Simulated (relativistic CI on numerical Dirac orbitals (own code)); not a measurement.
Calculated at this level of theory: Dirac-Coulomb-Breit CI, KLI orbitals optimised for each configuration, QED by a radiative potential, unscaled Slater integrals (own radial code, finite nucleus).

Configuration list (outside the closed core [Ne]): 3s², 3s3p, 3p², 3s3d, 3d², 3p3d, 3p4s, 3d4s, 3s4s, 3s4p, 3s4d, 3s4f, 3s5s, 3s5p, 4s², 3s5d, 3s5f, 3s5g, 3s6s, 3s6p, 3s6d. Levels of other configurations are missing.

At this charge energies of transitions that change n are usually good to better than 1 %, and those within a shell (Δn = 0) to a few per cent.

Outline of the computed level scheme of Th LXXIX. Lowest level of each configuration: 3s² ¹S0 at 0.00 eV; 3s3p ³P°0 at 194.26 eV; 3p² ³P0 at 460.81 eV; 3s3d ³D1 at 1423.56 eV; 3p3d ³F°2 at 1631.33 eV; 3d² ³F2 at 2865.59 eV; 3s4s ³S1 at 5221.13 eV; 3s4p ³P°0 at 5321.62 eV; 3p4s ³P°0 at 5450.41 eV.

Some strong electric-dipole decays among the lowest 43 levels: 3s4s ¹S0 → 3s3p ¹P°1 (1.4e+14 s⁻¹); 3p4s ³P°0 → 3p² ³P1 (1.4e+14 s⁻¹); 3s4s ³S1 → 3s3p ³P°2 (1.2e+14 s⁻¹); 3s4p ³P°1 → 3s² ¹S0 (1.1e+14 s⁻¹); 3s4p ¹P°1 → 3s² ¹S0 (9.1e+13 s⁻¹); 3p4s ³P°1 → 3p² ¹D2 (8.3e+13 s⁻¹); 3s4s ¹S0 → 3s3p ³P°1 (3.6e+13 s⁻¹); 3s4s ³S1 → 3s3p ³P°1 (3.0e+13 s⁻¹).

LS names give the leading component of a level, which can be under half, so a name can repeat, a term be missing and a line seem to break the LS rules.

Cost: the run behind this took 1 s of wall time on one thread (processor not recorded).
